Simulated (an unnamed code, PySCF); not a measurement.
Here is a job for PySCF.
```python
from pyscf import gto, scf, dft

mol = gto.M(
    atom='''
B     1.273294    0.222891    0.815644
H     1.853108   -0.718091    1.212891
H     1.958738    0.845404    0.038841
H     1.217682    1.243844    1.457145
C    -0.025460   -1.086729   -0.870676
N    -0.140781   -0.157949    0.274805
C    -0.999203    0.988036   -0.080921
H    -1.012485   -1.406646   -1.204334
H     0.475390   -0.589709   -1.699311
H     0.550942   -1.965844   -0.591519
H    -0.619075   -0.673301    1.019560
H    -1.974575    0.646642   -0.426646
H    -0.534863    1.564735   -0.878750
H    -1.147885    1.636318    0.779849
''',
    basis='def2-svp',
    charge=1,
    spin=1,
    verbose=4,
)

mf = dft.UKS(mol)
mf.xc = 'b3lyp5'
mf.grids.atom_grid = (99, 590)
mf.grids.prune = None
mf.kernel()
```

Problem. Give the equivalent unnamed-code input.

Solution. One answer among several that fit: 
Unnamed-code input:
```yaml
crystal:
  periodic: [false, false, false]
  atoms:
    - {symbol: B, position_ang: [1.27329381, 0.22289074, 0.81564376]}
    - {symbol: H, position_ang: [1.85310772, -0.71809117, 1.21289129]}
    - {symbol: H, position_ang: [1.95873847, 0.84540430, 0.03884149]}
    - {symbol: H, position_ang: [1.21768215, 1.24384382, 1.45714512]}
    - {symbol: C, position_ang: [-0.02546032, -1.08672948, -0.87067591]}
    - {symbol: N, position_ang: [-0.14078104, -0.15794898, 0.27480478]}
    - {symbol: C, position_ang: [-0.99920290, 0.98803570, -0.08092066]}
    - {symbol: H, position_ang: [-1.01248517, -1.40664584, -1.20433416]}
    - {symbol: H, position_ang: [0.47539014, -0.58970878, -1.69931072]}
    - {symbol: H, position_ang: [0.55094220, -1.96584426, -0.59151876]}
    - {symbol: H, position_ang: [-0.61907518, -0.67330121, 1.01956030]}
    - {symbol: H, position_ang: [-1.97457455, 0.64664234, -0.42664603]}
    - {symbol: H, position_ang: [-0.53486279, 1.56473490, -0.87874997]}
    - {symbol: H, position_ang: [-1.14788538, 1.63631765, 0.77984863]}
basis:
  gaussian:
    orbitals: def2-SVP
hamiltonian:
  xc: b3lyp5
total_charge: 1
magnetization: {spin_polarized: true, initial_magnetization: 1}
accuracy: high
```

Both were run: PySCF gave -161.251319 Eh and the unnamed code -161.251320 Eh, 0.001 mEh apart.
